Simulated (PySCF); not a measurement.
C₂H, doublet, geometry from GFN2-xTB.

Here is a job for PySCF.
```python
from pyscf import gto, scf, dft

mol = gto.M(
    atom='''
C    -0.00000000   -0.00000000   -0.72327392
C     0.00000000    0.00000000    0.46866225
H     0.00000000    0.00000000    1.52766999
''',
    basis='6-31g**',
    spin=1,
    verbose=4,
)

mf = dft.UKS(mol)
mf.xc = 'revpbe'
mf.kernel()
```

**Question.** What number of basis functions does REVPBE/6-31G** run with PySCF give?

**Answer.** 33

**Question.** Predict the total energy from REVPBE/6-31G**.

**Answer.** -76.5861 Eh

**Question.** What Mulliken (on the basis functions themselves) charges in atom order does REVPBE/6-31G** give?

**Answer.** C1 -0.14, C2 -0.02, H3 0.16

These values belong to the state on which the SCF converged, which isn't shown to be the lowest.
